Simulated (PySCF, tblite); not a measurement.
Isomers of C7H13OPS. Level: GFN2-xTB in tblite, geometry and Hessian alike; calculated harmonic values, unscaled, isolated species. The method is semi-empirical: single wavenumbers can be off by several per cent or more. Modes of hydrogen on phosphorus can be 10 to 20 % off. One conformer each.

Electronic energies: PBE0/pcSseg-1 single points on the GFN2-xTB geometries (PySCF, gas phase).

```json
{"SMILES": "C/C=C/P1(=O)CCSCC1", "electronic energy, lowest = 0 (kJ/mol)": "0.0"}
{"SMILES": "O=P1(C2CC2)CCSCC1", "electronic energy, lowest = 0 (kJ/mol)": "17.2"}
{"SMILES": "CC(=O)CP1CCSCC1", "electronic energy, lowest = 0 (kJ/mol)": "25.6"}
{"SMILES": "CCC1=C(OC)[P@H](=S)CC1", "electronic energy, lowest = 0 (kJ/mol)": "64.1"}
{"SMILES": "COCCP1(=S)CC=CC1", "electronic energy, lowest = 0 (kJ/mol)": "48.3"}
{"SMILES": "CSCP1CCC(=O)CC1", "electronic energy, lowest = 0 (kJ/mol)": "46.9"}
{"SMILES": "CO[C@H]1C[P@](=S)(C2CC2)C1", "electronic energy, lowest = 0 (kJ/mol)": "113.7"}
```

Task: How do GFN2-xTB zero-point energies change the relative energies?

Result: 
```tsv
SMILES	ZPE (kJ/mol)	of it from modes above 1550 cm⁻¹	electronic (kJ/mol)	with ZPE, lowest = 0 (kJ/mol)	lowest mode (cm⁻¹)	rings
C/C=C/P1(=O)CCSCC1	486.1	242.8	0.0	0.0	51	1
O=P1(C2CC2)CCSCC1	490.5	234.1	17.2	21.6	36	2
CC(=O)CP1CCSCC1	485.4	241.8	25.6	24.9	30	1
CSCP1CCC(=O)CC1	486.6	242.0	46.9	47.4	41	1
COCCP1(=S)CC=CC1	485.8	240.8	48.3	48.0	50	1
CCC1=C(OC)[P@H](=S)CC1	485.9	236.7	64.1	63.8	36	1
CO[C@H]1C[P@](=S)(C2CC2)C1	487.3	233.3	113.7	114.9	25	2
```

The zero-point energies span 5.1 kJ/mol, from `CC(=O)CP1CCSCC1` to `O=P1(C2CC2)CCSCC1`. The order is unchanged.

Task: And how do the electronic energies of GFN2-xTB itself compare?

Result: `C/C=C/P1(=O)CCSCC1` 13.4; `O=P1(C2CC2)CCSCC1` 0.0; `CC(=O)CP1CCSCC1` 129.0; `CSCP1CCC(=O)CC1` 147.2; `COCCP1(=S)CC=CC1` 89.5; `CCC1=C(OC)[P@H](=S)CC1` 59.6; `CO[C@H]1C[P@](=S)(C2CC2)C1` 141.3 kJ/mol, lowest = 0. Against the energies above, taken from the same isomer `C/C=C/P1(=O)CCSCC1`, the largest difference is 90.0 kJ/mol.

Task: What do entropy and thermal enthalpy add at 298.15 K and 1 bar (rigid rotor, harmonic oscillator, one conformer each)?

Result: 
```
                SMILES  point group  symmetry number  S (J/(mol K))  H − H(0) (kJ/mol)  ZPE + H − H(0) − TS (kJ/mol)
    C/C=C/P1(=O)CCSCC1           Cs                1          450.1              33.92                         385.9
     O=P1(C2CC2)CCSCC1           Cs                1          435.5              31.64                         392.3
       CC(=O)CP1CCSCC1           C1                1          460.8              34.06                         382.0
       CSCP1CCC(=O)CC1           C1                1          456.4              33.83                         384.4
      COCCP1(=S)CC=CC1           C1                1          454.3              34.04                         384.4
CCC1=C(OC)[P@H](=S)CC1           C1                1          462.6              34.62                         382.6
```

Not tabulated: `CO[C@H]1C[P@](=S)(C2CC2)C1` (lowest mode only 24 cm⁻¹).

Wall time of the runs with 23 atoms in the input, where recorded: PBE0/pcSseg-1 NMR shielding in PySCF (7 runs), 61 s to 3.3 min each. They ran on one thread of Arm Neoverse V1 (where recorded). Each time covers all that its run computed. Some hosts were shared with other jobs.
